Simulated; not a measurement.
```yaml
crystal:
  periodic: [false, false, false]
  atoms:
    - {symbol: Zn, position_ang: [-0.708454, -0.665450, 2.829973]}
    - {symbol: Te, position_ang: [-1.234477, 1.746332, 3.120103]}
    - {symbol: Zn, position_ang: [-2.541902, 1.087532, 1.111748]}
    - {symbol: Te, position_ang: [-3.768074, 0.427092, -0.949395]}
    - {symbol: Zn, position_ang: [-1.834137, 1.794809, -1.706550]}
    - {symbol: Te, position_ang: [0.181481, 3.077140, -2.397570]}
    - {symbol: Zn, position_ang: [0.709876, 0.680499, -2.803374]}
    - {symbol: Te, position_ang: [1.179800, -1.737654, -3.133469]}
    - {symbol: Zn, position_ang: [2.522216, -1.108210, -1.138581]}
    - {symbol: Te, position_ang: [3.786797, -0.450316, 0.899803]}
    - {symbol: Zn, position_ang: [-0.101504, -3.059981, 2.450278]}
    - {symbol: Te, position_ang: [-0.151504, -3.059981, 2.450278]}
basis:
  gaussian: {orbitals: def2-SVPD, fitting: {mean_field: def2-universal-jkfit}, nuclear_model: gaussian}
total_charge: 1
magnetization: {spin_polarized: true, initial_magnetization: 1}
hamiltonian: {xc: {name: r2SCAN50}}
scf: {omitted_lower_state_checks: [starts]}
```

```sh
$ dft run in.yaml --threads 2 --pin off --events-out ev --progress --plain --max-ram 32768MiB --backend cuda --devices 0, --max-vram 18GiB
```

Shortened log:

```
Functional definition: r2SCAN50
2892 factors; integrals over basis functions are off by at most 4.8e-2 eV
mean field evaluation 1: about -152045.1063 eV, gradient 3.6e2 eV
mean field evaluation 2: about -143952.1011 eV, gradient 7.2e2 eV
mean field evaluation 4: about -150888.3454 eV, gradient 4.8e2 eV
mean field evaluation 8: about -152422.3112 eV, gradient 2.2e1 eV
mean field evaluation 16: about -152439.1440 eV, gradient 6.9e-3 eV
mean field -152439.14405876 eV, -5602.0352171963 hartree, gradient 4.8e-6 eV, S^2 1.856538; 0 other end points of the search recorded, 0 dependent functions left out
reference -152439.14414471 eV, -5602.0352203550 hartree; 162, 161 occupied and 252, 253 virtual orbitals, 2892 factors
Total energy: -152439.14414471 eV, -5602.0352203550 hartree
Checks for a lower state left out: starts
```

**Question.** Something in this input is off. What?

**Answer.** One atom was put on top of another. Self-consistency was reached. The result belongs to that input, not to the species as meant. The charge 1 doublet is spin-contaminated (final ⟨S²⟩ up to 1.86, 0.75 for a pure state).

The calculation behind this (12 atoms in its input) took 28 s (wall time) on one NVIDIA H100 GPU, with 2 threads of AMD EPYC 7R13. The host and GPU were shared with other jobs. The program was a development build.
